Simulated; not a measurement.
Reaction (cleavage of the Si–Sn bond): `[SiH3][SnH2][SiH3]` + `CB1CN1` → `CB1CN1[SiH3]` + `[SiH3][SnH3]`

Isolated molecules relaxed with PBE0-D4/def2-TZVP; ΔE leaves out vibrations. CCSD(T)/CBS is the MP2 limit (def2-TZVPP, def2-QZVPP) plus CCSD(T) − MP2 in def2-TZVPP, frozen cores. DFT in def2-TZVPP. Elements past krypton have def2 core potentials. For Sn outer-core shells are correlated without core-valence functions, which leaves a few kJ/mol of doubt a bond.

(1) Is it downhill or uphill in electronic energy at CCSD(T)/CBS, and by how much? (Estimate.)

(2) What do these levels give: PBE0, SCS-MP2/def2-TZVPP, CCSD/def2-TZVPP, MP2/def2-QZVPP, SCS-MP2/def2-QZVPP, HF/CBS(def2)? (Estimate.)

Largest T1 diagnostic among the species: 0.013.

Answers

(1) Computed: Downhill: ΔE = -0.40 eV.

(2) Computed: PBE0 -0.30, SCS-MP2/def2-TZVPP -0.52, CCSD/def2-TZVPP -0.47, MP2/def2-QZVPP -0.45, SCS-MP2/def2-QZVPP -0.50, HF/CBS(def2) -0.65 eV.

From PBE to PBE0 (25 % exact exchange), in def2-TZVPP and without D4, ΔE moves by −0.05 eV. In def2-TZVPP, CCSD(T) changes the Hartree–Fock value by +0.18 eV (the triples alone add +0.02 eV) and MP2 changes it by +0.16 eV.

Wall-clock times of runs on species here (8 to 13 atoms): PBE0-D4/def2-TZVPP single point (4 runs), 2 to 4 s each; PBE0-D4/def2-TZVP vibrational analysis (3 runs), 85 s to 2.1 min each. They ran on 2 to 4 threads of Arm Neoverse V1 or Intel Xeon at 2.6 GHz (where recorded). Some hosts were shared, so the times are rough. The program was a development build.
